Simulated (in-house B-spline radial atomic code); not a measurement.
Radial electron density of Bh V (Bh4+), [Rn] 5f14 6d3. All numbers are computed (scalar-relativistic (X2C) B3LYP, spin-polarised, spherical fractional occupations, exact exchange averaged over the configuration; Fermi nucleus of rms radius 5.97332 fm) with an all-electron radial atomic-structure program (B-spline basis), not measured.

One-electron X2C: radii and densities carry no picture-change correction, so inner-shell <1/r> comes out high (for 1s by about 2 % at Z = 33, 5 % at 54, 10 % at 75, 30 % at 118) and <r> low.

Columns: r (bohr), 4πr²n(r) (electrons per bohr), bar.

```
0.000187    17.89 ####
0.000233    22.85 #####
0.000291    28.87 ######
0.000364    36.15 #######
0.000454    44.71 #########
0.000567     54.9 ###########
0.000708    66.79 #############
0.000884    80.48 ################
  0.0011    95.66 ###################
 0.00138    112.9 ######################
 0.00172    130.6 ##########################
 0.00215    148.4 ##############################
 0.00268    164.6 #################################
 0.00335    177.6 ###################################
 0.00418      185 #####################################
 0.00522    185.1 #####################################
 0.00652    177.4 ###################################
 0.00815    163.4 #################################
  0.0102    148.1 #############################
  0.0127    139.8 ############################
  0.0159    146.3 #############################
  0.0198    169.4 ##################################
  0.0247    200.7 ########################################
  0.0309    220.9 ############################################
  0.0385    213.5 ###########################################
  0.0481    186.1 #####################################
  0.0601    172.1 ##################################
   0.075    193.1 ######################################
  0.0937    217.9 ###########################################
   0.117    197.7 #######################################
   0.146    153.3 ###############################
   0.182    148.8 ##############################
   0.228    167.4 #################################
   0.284    138.6 ############################
   0.355    83.23 #################
   0.443    64.01 #############
   0.553    65.39 #############
   0.691     53.2 ###########
   0.863    35.28 #######
    1.08    22.61 #####
    1.35    13.54 ###
    1.68    6.806 #
     2.1    2.702 #
    2.62   0.8568 
    3.27   0.1958 
    4.08  0.02727 
     5.1 0.001858 
    6.36 5.32e-05
```

On this grid the curve has 5 maxima, near 0.00522, 0.0309, 0.0937, 0.228, 0.553 bohr.

The 5f up radial function P(r) = rR(r), positive near the nucleus:

| r (bohr) | P |
| --- | --- |
| 0.0159 | 0.002178 |
| 0.0247 | 0.009421 |
| 0.0385 | 0.03729 |
| 0.0601 | 0.1266 |
| 0.0937 | 0.3367 |
| 0.146 | 0.6166 |
| 0.228 | 0.5759 |
| 0.355 | -0.1877 |
| 0.553 | -1.082 |
| 0.863 | -1.093 |
| 1.35 | -0.5269 |
| 2.1 | -0.1307 |
| 3.27 | -0.01277 |

Cost: the run behind this took 0.49 s (wall time) on one thread (processor not recorded).
